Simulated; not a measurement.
`S[CH]([GaH2])[SeH]`. Total charge 0; spin multiplicity 1.

Cartesian coordinates in Å:
```
S -0.7124 -1.2570 1.0604
C 0.5732 0.0101 0.6418
Ga -0.9059 1.0156 -0.2048
Se 2.1324 -0.6303 -0.2880
H -0.7239 -1.8625 -0.1384
H 0.8966 0.4035 1.6040
H -1.6943 2.0473 0.6586
H -1.1759 0.6317 -1.6978
H 1.6102 -0.3584 -1.6357
```

What are the harmonic wavenumbers in cm⁻¹ at PBE0-D4/def2-TZVP (finite differences of forces, unscaled)? (Best estimate.)

The calculation gave: 104, 133, 189, 213, 282, 370, 395, 541, 585, 606, 703, 756, 833, 872, 1020, 1208, 1979, 2002, 2420, 2708, 3145.

Is this a minimum?

Yes, all 21 modes are real.

Give the ideal-gas thermochemistry at 298.15 K and 1 bar (rigid rotor, harmonic oscillator; point group C1, symmetry number 1).

Zero-point energy 126.0 kJ/mol; H(298) − E = 147.8 kJ/mol; entropy 366.2 J/(mol·K), of which translation 174.8, rotation 121.9, vibration 69.5; G(298) − E = 38.6 kJ/mol.

Rotational constants (cm⁻¹)?

0.1083, 0.03488, 0.02757.

Wall-clock times of runs on this molecule (9 atoms): PBE0-D4/def2-TZVP relaxation, 48 s; PBE0-D4/def2-TZVP vibrational analysis, 3.4 min. They ran on 4 threads of Arm Neoverse V1. The hosts were shared, and the program was a development build.
